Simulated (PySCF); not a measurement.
# Spin–spin coupling constants

Bonds: C1-Ge2 1.962 Å, C1-Ge3 1.962 Å, C1-Ge4 1.962 Å. C1 carries H5; Ge2 carries H6, H7, H8; Ge3 carries H9, H10, H11; Ge4 carries H12, H13, H14.

Couplings: PBE/pcJ-1 (pcSseg-1 on Ge) (without the spin–dipole term) in PySCF 2.14, geometry PBE0-D3(BJ)/def2-SVP; gas phase, one conformer, non-relativistic. Couplings are averaged over pairs made equivalent by symmetry, fast rotation or ring inversion, so a value needn't be that of the named pair in this geometry, while other rotamers aren't included; one pair stands for each set, and the list holds those of at least 0.8 Hz over up to four bonds.

Isotopes: $^{13}$C, $^{1}$H.

```csv
pair,bonds,J (Hz)
"C1, H5",1,?
"C1, H6",2,?
"H6, H7",2,7.6
"H5, H6",3,3.4
```

Q: Estimate the withheld couplings, with signs.

A: 
- $^{1}J$(C1,H5) = 124.9 Hz (bond length 1.104 Å)
- $^{2}J$(C1,H6) = 6.1 Hz (mean over equivalent pairs that range from 5.6 to 7.2 Hz in this conformer)

Relativistic effects of the heavier atoms present are left out.

Timing: the PBE/pcJ-1 Ge:pcSseg-1 indirect spin-spin coupling run behind this (14 atoms in its input) needed 47 s of wall time on one thread of Arm Neoverse V2, with a peak memory of 1.2 GiB. The host was shared, so the time is rough.
